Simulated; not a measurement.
Species: Ds I. Configuration: [Rn] 5f14 6d9 7s1 (a chosen configuration; the ground configuration is not known).

Calculated with a radial shooting solver on a logarithmic mesh with Libxc functionals: scalar-relativistic Kohn-Sham, r2SCAN, spin-unpolarised, spherical densities, finite nucleus; meta-GGA in the generalised Kohn-Sham scheme; Fermi nuclear charge, rms radius 6.05 fm (estimated from 0.836 A^(1/3) + 0.57 fm).

Energy parts (hartree):
total: -44680.0211
kinetic: 58219.6191
electron-nucleus: -118266.9848
Hartree: 16026.1566
exchange-correlation: -658.8120

Orbitals (lengths in bohr, moments of r in powers of bohr):
orbital	occ.	eigenvalue (hartree)	<1/r>	<r^2>
1s	2	-6728.861	178.5	0.0001500
2s	2	-1358.984	42.19	0.002184
2p	6	-1034.298	30.61	0.002233
3s	2	-362.8523	15.11	0.01417
3p	6	-275.7956	11.97	0.01679
3d	10	-220.6879	10.80	0.01432
4s	2	-102.6758	6.605	0.06340
4p	6	-74.43269	5.433	0.07935
4d	10	-53.35982	4.863	0.08570
4f	14	-33.52270	4.502	0.07806
5s	2	-25.95788	3.100	0.2484
5p	6	-16.68946	2.559	0.3301
5d	10	-9.07969	2.184	0.4267
5f	14	-2.07673	1.731	0.6607
6s	2	-4.39880	1.392	1.069
6p	6	-1.98211	1.063	1.708
6d	9	-0.21459	0.6778	4.421
7s	1	-0.29712	0.4836	7.897

The highest occupied level is 6d at -5.839 eV. The density falls to 0.001 e/bohr^3 at r = 4.41 bohr.

Cost: the calculation behind this needed 0.16 s of wall time on one thread (processor not recorded).
